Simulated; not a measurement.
`C=C[SiH](F)F` + `O[SiH3]` → `F[SiH](F)O[SiH3]` + `C=C` at 700 K and 1 bar (ligand exchange at the Si–C bond).

Isolated molecules relaxed with PBE0-D4/def2-TZVP; ΔE leaves out vibrations. CBS: MP2 limit from def2 TZ/QZ plus the TZ coupled-cluster correction, frozen cores. This one scheme is used for every species. Each species was taken in one conformer, which may not be the lowest.

```tsv
species	CCSD(T)/CBS energy (Eh)	H − E (kJ/mol)	S (J/(mol·K))
`C=C[SiH](F)F`	-567.29655	219.3	428.7
`O[SiH3]`	-366.69042	144.6	321.6
`F[SiH](F)O[SiH3]`	-855.55648	195.3	488.8
`C=C`	-78.48111	168.9	268.4
```

H − E and S are ideal-gas, rigid-rotor, harmonic terms from PBE0-D4/def2-TZVP, for one conformer and one mirror image of each species. 1 Eh = 2625.50 kJ/mol, R = 8.31446 J/(mol·K).

By hand: ΔE, ΔH, ΔS and ΔG.

ΔE = (-855.55648) + (-78.48111) − (-567.29655) − (-366.69042) = -0.05062 Eh = -132.9 kJ/mol. Δ(H − E) = 195.3 + 168.9 − 219.3 − 144.6 = 0.3, so ΔH = -132.6 kJ/mol. ΔS = 488.8 + 268.4 − 428.7 − 321.6 = 6.9 J/(mol·K). ΔG = -132.6 − 700 × (6.9)/1000 = -137.4 kJ/mol.

By hand: the equilibrium constant, and the temperature at which ΔG would vanish if ΔH and ΔS stayed fixed.

log₁₀ K = −ΔG/(RT ln 10) = 10.3. ΔH and −TΔS have one sign here, so there is no such temperature.

The number of gas molecules stays the same, so ΔS is small and ΔH decides. A doubt of 5 kJ/mol in ΔE shifts log₁₀ K by 0.4 here. Other conformers and mirror images would add mixing entropy, several J/(mol·K) or more a flexible species. Modes under 60 cm⁻¹, often nearly free rotors, make the harmonic entropy too high. These are equilibria of isolated gas molecules and say nothing of rates. Largest T1 diagnostic: 0.012 (customary marks: 0.02 for closed shells, 0.045 for open ones).

ΔS is within the doubt of such terms, so its sign, and with it that verdict, could turn.

Wall times of runs on species here (6 to 9 atoms): PBE0-D4/def2-TZVP relaxation (4 runs), 2.9 to 66 s each; PBE0-D4/def2-TZVP vibrational analysis (4 runs), 12 s to 3.5 min each. They ran on 2 to 4 threads of AMD EPYC 7R13 or Intel Xeon Platinum 8375C (where recorded). Some hosts were shared, so the times are rough. The program was a development build.
